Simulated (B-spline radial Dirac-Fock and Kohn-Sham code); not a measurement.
Relativistic shifts of the levels of Ac⁶⁰⁺

System: the Ac⁶⁰⁺ ion, [Ar] 3d10 4s1.

Both columns are ΔSCF binding energies of the configuration average from a radial finite-basis atomic code: non-relativistic Hartree-Fock with a point nucleus, and Dirac-Fock with a finite nucleus and the Coulomb interaction alone, averaged over the two j levels with weights 2j+1.

```
shell  Hartree-Fock (eV)  Dirac-Fock (eV)  shift (eV)  shift (%)
   1s            97955.7         111146.9   +13191.18     +13.47
   2s            19907.3          23588.5    +3681.24     +18.49
   2p            19348.1          20660.3    +1312.17      +6.78
   3p             7173.0           7603.4     +430.44      +6.00
   3d             6707.3           6739.9      +32.62      +0.49
   4s             3797.8           4181.6     +383.84     +10.11
```

Relativity binds 1s, 2s, 2p, 3p, 3d, 4s more strongly, among those listed most of all 2s in relative terms.

Values without a named source are computed, but for edge energies of neutral atoms, which are taken from tables.
